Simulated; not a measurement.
Species: Md15+. Configuration: [Hg] 5f6 (the NIST ground configuration).

Method: scalar-relativistic Kohn-Sham, PBE, spin-polarised, spherical densities, finite nucleus; open shells are filled with parallel spins first (spin-orbit coupling, left out, can overturn this in heavy ions); Fermi nuclear charge, rms radius 5.89 fm (estimated from 0.836 A^(1/3) + 0.57 fm); computed with a radial shooting solver on a logarithmic mesh with Libxc functionals.

Energy parts (Ry):
| part | energy |
|---|---|
| total | -71082.7149 |
| kinetic | 87368.3825 |
| electron-nucleus | -181560.3738 |
| Hartree | 24208.1641 |
| exchange-correlation | -1098.8876 |

Orbitals (lengths in bohr, moments of r in powers of bohr; <r^-3> diverges for s and p1/2; r(90%) holds 90 % of the orbital's charge):
[
 {"orbital": "1s down", "occ.": "1", "eigenvalue (Ry)": "-10768.07", "<r^4>": "1.171e-07", "r(90%)": "0.0221", "<r^-3>": "-"},
 {"orbital": "1s up", "occ.": "1", "eigenvalue (Ry)": "-10768.07", "<r^4>": "1.171e-07", "r(90%)": "0.0221", "<r^-3>": "-"},
 {"orbital": "2s up", "occ.": "1", "eigenvalue (Ry)": "-2106.951", "<r^4>": "0.00001525", "r(90%)": "0.0777", "<r^-3>": "-"},
 {"orbital": "2s down", "occ.": "1", "eigenvalue (Ry)": "-2106.948", "<r^4>": "0.00001525", "r(90%)": "0.0777", "<r^-3>": "-"},
 {"orbital": "2p up", "occ.": "3", "eigenvalue (Ry)": "-1690.037", "<r^4>": "0.00001547", "r(90%)": "0.0779", "<r^-3>": "71450"},
 {"orbital": "2p down", "occ.": "3", "eigenvalue (Ry)": "-1690.033", "<r^4>": "0.00001547", "r(90%)": "0.0779", "<r^-3>": "71460"},
 {"orbital": "3s up", "occ.": "1", "eigenvalue (Ry)": "-563.4562", "<r^4>": "0.0005361", "r(90%)": "0.189", "<r^-3>": "-"},
 {"orbital": "3s down", "occ.": "1", "eigenvalue (Ry)": "-563.3577", "<r^4>": "0.0005360", "r(90%)": "0.189", "<r^-3>": "-"},
 {"orbital": "3p up", "occ.": "3", "eigenvalue (Ry)": "-450.1176", "<r^4>": "0.0006934", "r(90%)": "0.202", "<r^-3>": "17990"},
 {"orbital": "3p down", "occ.": "3", "eigenvalue (Ry)": "-450.0120", "<r^4>": "0.0006932", "r(90%)": "0.202", "<r^-3>": "18000"},
 {"orbital": "3d up", "occ.": "5", "eigenvalue (Ry)": "-365.5945", "<r^4>": "0.0005437", "r(90%)": "0.190", "<r^-3>": "1817"},
 {"orbital": "3d down", "occ.": "5", "eigenvalue (Ry)": "-365.5108", "<r^4>": "0.0005435", "r(90%)": "0.190", "<r^-3>": "1817"},
 {"orbital": "4s up", "occ.": "1", "eigenvalue (Ry)": "-166.6863", "<r^4>": "0.01031", "r(90%)": "0.392", "<r^-3>": "-"},
 {"orbital": "4s down", "occ.": "1", "eigenvalue (Ry)": "-166.6262", "<r^4>": "0.01031", "r(90%)": "0.392", "<r^-3>": "-"},
 {"orbital": "4p up", "occ.": "3", "eigenvalue (Ry)": "-129.7667", "<r^4>": "0.01511", "r(90%)": "0.432", "<r^-3>": "4980"},
 {"orbital": "4p down", "occ.": "3", "eigenvalue (Ry)": "-129.7170", "<r^4>": "0.01509", "r(90%)": "0.432", "<r^-3>": "4977"},
 {"orbital": "4d up", "occ.": "5", "eigenvalue (Ry)": "-97.54446", "<r^4>": "0.01848", "r(90%)": "0.457", "<r^-3>": "467.1"},
 {"orbital": "4d down", "occ.": "5", "eigenvalue (Ry)": "-97.48749", "<r^4>": "0.01844", "r(90%)": "0.456", "<r^-3>": "466.9"},
 {"orbital": "4f up", "occ.": "7", "eigenvalue (Ry)": "-65.22704", "<r^4>": "0.01840", "r(90%)": "0.457", "<r^-3>": "108.2"},
 {"orbital": "4f down", "occ.": "7", "eigenvalue (Ry)": "-65.13421", "<r^4>": "0.01832", "r(90%)": "0.457", "<r^-3>": "108.2"},
 {"orbital": "5s up", "occ.": "1", "eigenvalue (Ry)": "-54.65006", "<r^4>": "0.1611", "r(90%)": "0.777", "<r^-3>": "-"},
 {"orbital": "5s down", "occ.": "1", "eigenvalue (Ry)": "-54.35912", "<r^4>": "0.1595", "r(90%)": "0.775", "<r^-3>": "-"},
 {"orbital": "5p up", "occ.": "3", "eigenvalue (Ry)": "-42.61975", "<r^4>": "0.2646", "r(90%)": "0.881", "<r^-3>": "1332"},
 {"orbital": "5p down", "occ.": "3", "eigenvalue (Ry)": "-42.25732", "<r^4>": "0.2623", "r(90%)": "0.879", "<r^-3>": "1344"},
 {"orbital": "5d up", "occ.": "5", "eigenvalue (Ry)": "-31.24207", "<r^4>": "0.4449", "r(90%)": "1.01", "<r^-3>": "110.2"},
 {"orbital": "5d down", "occ.": "5", "eigenvalue (Ry)": "-30.83428", "<r^4>": "0.4430", "r(90%)": "1.01", "<r^-3>": "111.2"},
 {"orbital": "6s up", "occ.": "1", "eigenvalue (Ry)": "-23.18034", "<r^4>": "2.126", "r(90%)": "1.48", "<r^-3>": "-"},
 {"orbital": "6s down", "occ.": "1", "eigenvalue (Ry)": "-22.81445", "<r^4>": "2.176", "r(90%)": "1.49", "<r^-3>": "-"},
 {"orbital": "5f up", "occ.": "6", "eigenvalue (Ry)": "-20.29605", "<r^4>": "0.9623", "r(90%)": "1.23", "<r^-3>": "18.94"},
 {"orbital": "5f down", "occ.": "0", "eigenvalue (Ry)": "-19.87295", "<r^4>": "0.9805", "r(90%)": "1.24", "<r^-3>": "19.00"},
 {"orbital": "6p up", "occ.": "0", "eigenvalue (Ry)": "-19.18795", "<r^4>": "3.571", "r(90%)": "1.68", "<r^-3>": "383.3"},
 {"orbital": "6p down", "occ.": "0", "eigenvalue (Ry)": "-18.89285", "<r^4>": "3.681", "r(90%)": "1.70", "<r^-3>": "372.6"},
 {"orbital": "6d up", "occ.": "0", "eigenvalue (Ry)": "-15.15086", "<r^4>": "6.488", "r(90%)": "1.96", "<r^-3>": "31.64"},
 {"orbital": "6d down", "occ.": "0", "eigenvalue (Ry)": "-14.93389", "<r^4>": "6.712", "r(90%)": "1.97", "<r^-3>": "30.62"},
 {"orbital": "7s up", "occ.": "0", "eigenvalue (Ry)": "-12.97887", "<r^4>": "17.04", "r(90%)": "2.47", "<r^-3>": "-"},
 {"orbital": "7s down", "occ.": "0", "eigenvalue (Ry)": "-12.83338", "<r^4>": "17.47", "r(90%)": "2.49", "<r^-3>": "-"}
]

The highest occupied level is 5f up at -276.14 eV. The density falls to 0.001 e/bohr^3 at r = 2.13 bohr. The spin density at the nucleus is -66.9 e/bohr^3 (1s 0.6, 2s -7.8, 3s -53.2, 4s 48.1, 5s -157.3, 6s 102.6). The electron density at the nucleus is 1.496e+07 e/bohr^3 (large components only). For comparison, the ionisation energy in NIST's Atomic Spectra Database is 307 eV (theoretical). In exact Kohn-Sham theory the highest level is minus the ionisation energy, but local and semilocal functionals leave it too shallow, through self-interaction and a potential that decays too fast; potentials with the right tail come closer. Summed over all electrons, <r^2> = 19.82 bohr^2, which gives a Langevin (diamagnetic) susceptibility term of -15.7 x 10^-6 cm^3/mol. Spin moment in Bohr magnetons: 6.

Cost: the calculation behind this needed 0.24 s (wall time) on one thread (processor not recorded).
